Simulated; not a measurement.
Ideal-gas functions of `[O][Si](O)(Cl)Cl` radical at 298.15 K and 1 bar, from a frequency run at PBE0-D4/def2-TZVP.

Molar mass 132.0 g/mol, point group C1 (symmetry number 1), electronic degeneracy 2, moments of inertia 160.516, 260.259, 301.372 u Å². Harmonic wavenumbers (cm⁻¹, unscaled): 128, 183, 247, 262, 285, 318, 507, 613, 811, 890, 988, 3900.

Use S(trans) = R[1.5 ln M + 2.5 ln T − 1.1517]; rotational temperatures θ = 24.2544 K / I; S(rot) = R[ln(√π/σ · √(T³/θAθBθC)) + 1.5]; for each mode x = 1.438777 ν̃/T, S = R[x/(eˣ − 1) − ln(1 − e⁻ˣ)] and H = RT x/(eˣ − 1); 1 cm⁻¹ = 0.0119627 kJ/mol; R = 8.31446 J/(mol·K).

By hand: the entropy, in J/(mol·K).

Translation 169.8. Rotation: θ = 0.1511, 0.0932, 0.0805 K, giving 116.5. Vibration, mode by mode: 12.45, 9.61, 7.33, 6.90, 6.29, 5.52, 2.68, 1.79, 0.83, 0.61, 0.41, 0.00, in all 54.4. Electronic 5.8. Sum 346.5 J/(mol·K).

By hand: H − E and G − E in kJ/mol, counted from the electronic energy.

Zero-point energy ½ × 9132 × 0.0119627 = 54.6; thermal vibration 9.5; translation, rotation and pV give 4 RT = 9.9. H − E = 74.0 kJ/mol, and G − E = 74.0 − 298.15 × 346.5/1000 = -29.3 kJ/mol.

Vibration gives 16 % of the entropy, 12.5 J/(mol·K) of it from the mode under 150 cm⁻¹: soft modes count most, and the harmonic formula is weakest for them. The sum counts one conformer and one mirror image; others add a mixing term.

Wall times of runs on this molecule (6 atoms): PBE0-D4/def2-TZVP relaxation, 1.8 min; PBE0-D4/def2-TZVP vibrational analysis, 2 min. They ran on 4 threads (processor not recorded). The program was a development build.
